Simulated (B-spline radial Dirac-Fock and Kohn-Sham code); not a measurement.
Z = 114 (flerovium), transition energy 79.8 keV. Method: a Dirac-Hartree-Slater potential of the neutral atom with a Latter tail (no hole, which puts coefficients of high multipoles low close above an edge), finite nucleus with surface currents. Computed with a radial atomic solver. The K shell is not open to conversion at this energy. Subshells that would emit electrons below 1 keV are left out.

Question: A pure transition shows α(L) = 1160, L1/L2 = 11.3 and L1/L3 = 3.01. What is its multipolarity?
A. M4
B. E2
C. M2
D. E3
E. M3
F. M1
G. E1
H. E4

Answer: C. For comparison, α(L), L1/L2, L1/L3 are E1 0.282, 0.588, 0.806; E2 194, 0.0634, 0.129; E3 3950, 0.0351, 0.0879; E4 39900, 0.0253, 0.0570; M1 73.3, 4.91, 576; M3 25700, 12.5, 0.281; M4 434000, 11.7, 0.0742.
